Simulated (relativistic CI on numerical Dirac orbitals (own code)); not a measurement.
Sensitivity of the levels of Mt⁷⁴⁺ to α and to the nuclear radius

Method of calculation: Dirac-Coulomb-Breit CI, orbitals from a KLI potential per configuration, derivatives by finite differences, unscaled Slater integrals, QED left out (own radial code, finite nucleus).

Configurations in the expansion (outside the closed core [Ar] 3d10): 4s2 4p5, 4s2 4p4 4d, 4s 4p6, 4s2 4p3 4d2, 4s2 4p4 4f, 4s 4p5 4d, 4s2 4p3 4f2, 4s 4p5 4f. Levels of other configurations are missing.

With x = (α/α₀)² − 1 an excitation energy changes as ω = ω₀ + qx; K = 2q/ω₀ is the relative enhancement. Terms are leading LS components, so labels can repeat. The field-shift factor is F = δν/δ⟨r²⟩ for the transition from the lowest level.

Lowest level 4s2 4p5 2P°_3/2.

| Level | ω₀ (cm⁻¹) | q (cm⁻¹) | F (GHz/fm²) |
| --- | --- | --- | --- |
| 4s2 4p4 4d 2D_3/2 | 2320361 | 198900 | 386 |
| 4s2 4p4 4d 4D_5/2 | 2372072 | 208600 | 386 |
| 4s2 4p4 4d 4P_1/2 | 2377924 | 208300 | 349 |
| 4s2 4p4 4d 2F_7/2 | 2385171 | 196700 | 378 |
| 4s2 4p4 4d 2D_3/2 | 2515537 | 209100 | 392 |
| 4s2 4p4 4d 2F_7/2 | 3500748 | 1.434e+06 | 654 |
| 4s2 4p4 4d 4F_9/2 | 3511135 | 1.433e+06 | 650 |
| 4s2 4p4 4d 2P_1/2 | 3589796 | 1.454e+06 | 527 |
| 4s2 4p4 4d 2D_5/2 | 3704224 | 1.441e+06 | 678 |
| 4s2 4p4 4d 2P_3/2 | 3793043 | 1.457e+06 | 659 |
| 4s2 4p4 4d 2D_5/2 | 3841238 | 1.462e+06 | 633 |
| 4s2 4p3 4d2 4F°_3/2 | 4678554 | 432600 | 695 |
| 4s2 4p3 4d2 2F°_5/2 | 4733486 | 441000 | 675 |

At this charge energies of transitions that change n are usually good to better than 1 %, and those within a shell (Δn = 0) to a few per cent.

Task: Which transition from the lowest level has the largest |K|?

Result: 4s2 4p4 4d 2F_7/2 at 3500748 cm⁻¹, K = 0.819.
